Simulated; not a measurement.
Ideal-gas functions of CHBrClF (`FC(Cl)Br`) at 298.15 K and 1 bar, from a frequency run at PBE0-D4/def2-TZVP.

Molar mass 147.37 g/mol, point group C1 (symmetry number 1), electronic degeneracy 1, moments of inertia 77.959, 252.018, 319.644 u Å². Harmonic wavenumbers (cm⁻¹, unscaled): 224, 317, 432, 667, 790, 1122, 1223, 1328, 3160.

Use S(trans) = R[1.5 ln M + 2.5 ln T − 1.1517]; rotational temperatures θ = 24.2544 K / I; S(rot) = R[ln(√π/σ · √(T³/θAθBθC)) + 1.5]; for each mode x = 1.438777 ν̃/T, S = R[x/(eˣ − 1) − ln(1 − e⁻ˣ)] and H = RT x/(eˣ − 1); 1 cm⁻¹ = 0.0119627 kJ/mol; R = 8.31446 J/(mol·K).

Q: By hand: the entropy, in J/(mol·K).

A: Translation 171.1. Rotation: θ = 0.3111, 0.0962, 0.0759 K, giving 113.6. Vibration, mode by mode: 8.06, 5.55, 3.57, 1.45, 0.90, 0.24, 0.16, 0.10, 0.00, in all 20.0. Electronic 0.0. Sum 304.7 J/(mol·K).

Q: By hand: H − E and G − E in kJ/mol, counted from the electronic energy.

A: Zero-point energy ½ × 9263 × 0.0119627 = 55.4; thermal vibration 3.8; translation, rotation and pV give 4 RT = 9.9. H − E = 69.1 kJ/mol, and G − E = 69.1 − 298.15 × 304.7/1000 = -21.7 kJ/mol.

Vibration gives 7 % of the entropy. The sum counts one conformer and one mirror image; others add a mixing term.

Wall-clock times of runs on this molecule (5 atoms): PBE0-D4/def2-TZVP relaxation, 21 s; PBE0-D4/def2-TZVP vibrational analysis, 66 s. They ran on 2 threads (processor not recorded). The program was a development build.
